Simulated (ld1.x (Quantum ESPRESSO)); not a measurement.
# Pseudopotential generation for Pm (Z = 61): RRKJ, PBE, non-relativistic.

* Element: Pm
* Generator: ld1.x (Quantum ESPRESSO) 7.5
* Type: norm-conserving RRKJ (Kleinman–Bylander form)
* Functional: PBE
* Relativity: non-relativistic
* Frozen core: [Kr] 4d10 5s2
* Valence charge: 13
* Reference configuration: 4f5 5p6 5d0 6s2 6p0
* Partial waves: 5p (bound): rc 2.30 bohr; 5d (bound, empty): rc 3.00 bohr; 4f (bound): rc 1.30 bohr; 6s (bound): rc 3.20 bohr
* Local potential: the s channel
* Core correction: a·sin(br)/r model core inside 0.95 bohr

All-electron outer shells of the reference configuration (PBE, non-relativistic, ld1.x):

| shell | level (eV) | outermost node (bohr) | outermost maximum (bohr) |
| --- | --- | --- | --- |
| 4d | -125.19 | 0.29 | 0.60 |
| 5s | -37.26 | 0.74 | 1.37 |
| 5p | -22.17 | 0.77 | 1.49 |
| 4f | -5.23 | – | 0.62 |
| 6s | -3.34 | 1.84 | 3.96 |
| 5d | -2.39 | 0.86 | 2.12 |
| 6p | -1.35 | 2.14 | 5.02 |

Problem. Estimate the cutoffs (Ry, on a coarse ladder) from which the occupation-weighted sum of valence levels, in a spherical-Bessel basis at the reference potential, stays within 10 and 1 mRy of its value at 400 Ry.

Solution. 140 Ry and 200 Ry.

Problem. Does the potential have ghost states?

Solution. No extra level below or beside the all-electron valence levels (p, d, f, s tested).

Problem. Which valence shell sets the plane-wave cutoff?

Solution. 4f: its level needs 160 Ry to come within 1 mRy, against 25 Ry for 5p.

No test is counted, since the test run did not reproduce the reference configuration.

Time and hardware: the run behind this took 5.1 s of wall time on one thread (processor not recorded).
